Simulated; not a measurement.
`C[N](C)[Ge][NH2]` + H–F → `C[N](C)[Ge][F]` + NH₃  (ligand exchange at a Ge–N bond)

Isolated molecules relaxed with PBE0-D4/def2-TZVP; ΔE leaves out vibrations. CCSD(T)/CBS is the MP2 limit (def2-TZVPP, def2-QZVPP) plus CCSD(T) − MP2 in def2-TZVPP, frozen cores. This one scheme is used for every species. Functionals use def2-TZVPP. For Ge outer-core shells are correlated without core-valence functions, which leaves a few kJ/mol of doubt a bond. Scalar relativity is left out up to krypton. Each species was taken in one conformer, which may not be the lowest.

`C[N](C)[Ge][NH2]`:

Cartesian coordinates in Å:
```
C 0.125 0.067 1.183
N -0.423 0.027 -0.145
C -1.817 0.389 -0.188
Ge 0.414 -0.363 -1.735
N 2.133 -0.575 -1.145
H 1.122 -0.372 1.216
H 0.190 1.092 1.574
H -0.502 -0.507 1.880
H -1.985 1.413 0.173
H -2.427 -0.282 0.434
H -2.192 0.332 -1.213
H 2.510 -0.400 -0.228
H 2.851 -0.823 -1.806
```

H–F:

Cartesian coordinates in Å:
```
F -0.145 0.340 -0.274
H 0.145 -0.340 0.274
```

`C[N](C)[Ge][F]`:

Z-matrix (Å, degrees):
```
C
N 1 1.442
H 1 1.098 2 110.9
H 1 1.098 2 110.9 3 -119.3
H 1 1.089 2 110.1 3 120.3
C 2 1.442 1 114.1 3 59.5
Ge 2 1.821 1 126.7 3 -120.6
H 6 1.094 2 110.5 1 180.0
H 6 1.098 2 111.4 1 60.1
H 6 1.097 2 111.4 1 -60.1
F 7 1.773 2 96.6 1 -0.0
```

NH₃:

Z-matrix (Å, degrees):
```
N
H 1 1.013
H 1 1.013 2 107.1
H 1 1.013 2 107.1 3 -114.5
```

```csv
level,ΔE (kJ/mol)
LDA (SPW92),-68.7
CCSD/def2-SVP,-80.6
```

Question: What does CCSD(T)/CBS give? (Best estimate.)

Answer: Computed: -68.9 kJ/mol. The listed levels differ from it by 0.2, -11.7 kJ/mol.

Largest T1 diagnostic among the species: 0.015.

At CCSD(T), def2-SVP lies −11.0 kJ/mol from the extrapolated value and def2-TZVPP −0.5 kJ/mol. In def2-TZVPP, CCSD(T) changes the Hartree–Fock value by +14.6 kJ/mol (the triples alone add +1.1 kJ/mol) and MP2 changes it by +18.6 kJ/mol. Leaving LDA and LC-ωPBE aside and taking each functional with its dispersion term where it has one, the values, not all of them listed here, spread over 18.3 kJ/mol, from B97M-V to PBE-QIDH. LDA lies +12.4 kJ/mol from PBE without D4.

CCSD(T)/CBS has its own doubt, a few kJ/mol and more with outer-core shells, so smaller differences from it don't rank the levels.

Wall times of runs on species here (2 to 13 atoms): PBE0-D4/def2-TZVPP single point (4 runs), 0.15 to 4.9 s each on 2 to 4 threads; B97M-V/def2-TZVPP single point (4 runs), 0.45 to 14 s each on 2 to 4 threads; CCSD(T)/def2-SVP single point (4 runs), 0.15 to 19 s each on 2 to 4 threads; PBE0-D4/def2-TZVP relaxation (4 runs), 0.76 to 96 s each on 2 to 4 threads; MP2/def2-QZVPP single point (2 runs), 21 to 47 s each on 4 threads; PBE0-D4/def2-TZVP vibrational analysis (4 runs), 1.2 s to 4.8 min each on 2 to 4 threads. They ran on various AMD EPYC, Arm Neoverse and Intel Xeon processors (where recorded). Some hosts were shared with other jobs. The program was a development build.
